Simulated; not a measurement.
Results at the PBE0-D4/def2-TZVP geometry: HOMO–LUMO gap (B3LYP/def2-TZVPP) 4.27 eV; HOMO energy (PBE/def2-TZVPP) -5.42 eV; HOMO–LUMO gap (PBE0/def2-TZVPP) 4.68 eV.

Each molecule was computed in one conformer, which needn't be the lowest.

Task: Which molecule gave them?
A. `OC1COB1F`
B. `FC1=C[SiH2]N1`
C. `CC(=O)OBF`
D. `B/C(O)=C(\O)F`

Result: D. The others give `OC1COB1F`: 7.61, -6.56, 8.16; `CC(=O)OBF`: 7.19, -6.83, 7.73; `FC1=C[SiH2]N1`: 6.12, -5.44, 6.58.

B3LYP here is the variant with VWN-RPA as its local correlation; programs differ in this.

Wall-clock times of runs on species here: PBE0-D4/def2-TZVP vibrational analysis (2 runs), 1.7 to 3 min each. They ran on 2 to 4 threads of Arm Neoverse V1 or Arm Neoverse V2. Shared hosts; development build.
